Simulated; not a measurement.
Results of a calculation; reference values are marked as such.
Species: Es IV. Configuration: [Rn] 5f9 7p1 (not the ground configuration).

Code: a radial shooting solver on a logarithmic mesh with Libxc functionals. Model: Dirac Kohn-Sham, PBE, spin-unpolarised, spherical densities, finite nucleus; open shells are shared between the two j in proportion to 2j + 1; Fermi nuclear charge, rms radius 5.85 fm (estimated from 0.836 A^(1/3) + 0.57 fm).

Energy parts (Ry):
| part | energy |
|---|---|
| total | -67934.4648 |
| kinetic | 86822.4431 |
| electron-nucleus | -178463.2036 |
| Hartree | 24803.2736 |
| exchange-correlation | -1096.9778 |

Orbitals (lengths in bohr, moments of r in powers of bohr):
orbital	occ.	eigenvalue (Ry)	<r^4>	<1/r>
1s1/2	2	-10188.84	1.315e-07	140.5
2s1/2	2	-1960.372	0.00001713	36.18
2p1/2	2	-1898.118	9.523e-06	36.24
2p3/2	4	-1490.287	0.00002060	24.82
3s1/2	2	-508.3413	0.0006081	13.04
3p1/2	2	-479.2436	0.0005068	12.97
3p3/2	4	-383.4821	0.0008867	9.940
3d3/2	4	-337.5213	0.0005502	9.845
3d5/2	6	-318.9778	0.0006422	9.283
4s1/2	2	-136.9617	0.01189	5.598
4p1/2	2	-123.4159	0.01185	5.494
4p3/2	4	-97.53795	0.01947	4.456
4d3/2	4	-76.08725	0.01956	4.282
4d5/2	6	-71.46643	0.02230	4.085
4f5/2	6	-43.20698	0.02104	3.844
4f7/2	8	-41.93165	0.02239	3.770
5s1/2	2	-33.53192	0.1954	2.537
5p1/2	2	-27.95814	0.2259	2.428
5p3/2	4	-21.30388	0.3745	2.032
5d3/2	4	-13.11320	0.5759	1.816
5d5/2	6	-12.11964	0.6666	1.738
5f5/2	3.85714	-3.14834	3.200	1.262
5f7/2	5.14286	-3.00010	3.579	1.230
6s1/2	2	-6.89395	4.322	1.080
6p1/2	2	-5.17408	6.497	0.9709
6p3/2	4	-4.02214	11.95	0.8086
7p1/2	0.333333	-1.57713	203.7	0.3847
7p3/2	0.666667	-1.38354	320.3	0.3397

The highest occupied level is 7p3/2 at -18.824 eV. Summed over all electrons, <r^2> = 59.40 bohr^2, which gives a Langevin (diamagnetic) susceptibility term of -47 x 10^-6 cm^3/mol.

The run behind this took 0.28 s of wall time on one thread (processor not recorded).
